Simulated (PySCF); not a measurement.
Compound: C5H10OSi.
Numbering: `[SiH3:1][O:2][CH2:3][C@:4]12[CH2:5][C@H:6]1[CH2:7]2` (hydrogens: H8, H9, H10 on Si1; H11, H12 on C3; H13, H14 on C5; H15 on C6; H16, H17 on C7)

Structure used (PBE0-D3(BJ)/def2-SVP), in Å, numbered top down from 1:
```
atom  x, y, z in Å
Si1    3.0810    0.2889   -0.4930
O2     1.5027   -0.2300   -0.5841
C3     0.4285    0.4401    0.0337
C4    -0.8565   -0.2361   -0.2705
C5    -1.8595    0.0262   -1.3454
C6    -2.2492    0.0796    0.0951
C7    -1.6525   -1.2215    0.5211
H8     3.5589    0.3140    0.9266
H9     3.8915   -0.6720   -1.2876
H10    3.2204    1.6708   -1.0543
H11    0.3743    1.4906   -0.3162
H12    0.5695    0.4680    1.1323
H13   -1.7687    0.9841   -1.8704
H14   -2.2145   -0.8047   -1.9731
H15   -2.6646    0.8959    0.6854
H16   -1.9918   -2.1545    0.0471
H17   -1.3852   -1.3217    1.5796
```

Computed, not measured: core-valence-separated Tamm–Dancoff BHandHLYP/aug-pcX-1 (pcseg-1 on H, def2-SVPD on Si) in PySCF, non-relativistic, gas phase, PBE0-D3(BJ)/def2-SVP geometry.

Computed oxygen K-edge spectrum, Gaussian lines of 0.5 eV full width, highest printed point 100; it ends one width below the last computed root. The energies are unshifted.

photon energy (eV), absorption and a bar:
```
    531.8          0 
    531.9          1 
    532.0          2 #
    532.1          6 ##
    532.2         13 ####
    532.3         22 #######
    532.4         30 #########
    532.5         33 ##########
    532.6         29 #########
    532.7         21 ######
    532.8         12 ###
    532.9          5 ##
    533.0          2 #
    533.1          1 
    533.2          1 
    533.3          3 #
    533.4          8 ##
    533.5         18 #####
    533.6         31 #########
    533.7         48 ##############
    533.8         63 ###################
    533.9         76 #######################
    534.0         87 ##########################
    534.1         96 #############################
    534.2        100 ##############################
    534.3         98 #############################
    534.4         87 ##########################
    534.5         70 #####################
```

**Question.** Assign the maxima to core holes.

**Answer.** 2 maxima:
- 532.5 eV: O2 (silyl ether oxygen), 532.49 eV, f = 0.010, 100 % of the height at the exact maximum
- 534.2 eV: O2 (silyl ether oxygen), 534.22 eV, f = 0.011, 37 % of the height at the exact maximum; O2 (silyl ether oxygen), 534.40 eV, f = 0.015, 33 % of the height at the exact maximum; O2 (silyl ether oxygen), 534.03 eV, f = 0.011, 25 % of the height at the exact maximum

Further lines of some strength in the range: O2, 533.77 eV, f = 0.011.

Roots within 0.03 eV on the same or equivalent atoms count as one line; shares under 12 % aren't listed.

Vibrational structure and lifetime widths aren't in the curve. The ionisation threshold wasn't computed; near and above it a finite basis only mimics Rydberg series and continuum.

On one thread, Arm Neoverse N1 (aarch64) (shared host), this took 63 s of wall time and 1.1 GiB of memory at its peak.

One conformer stands for the species.
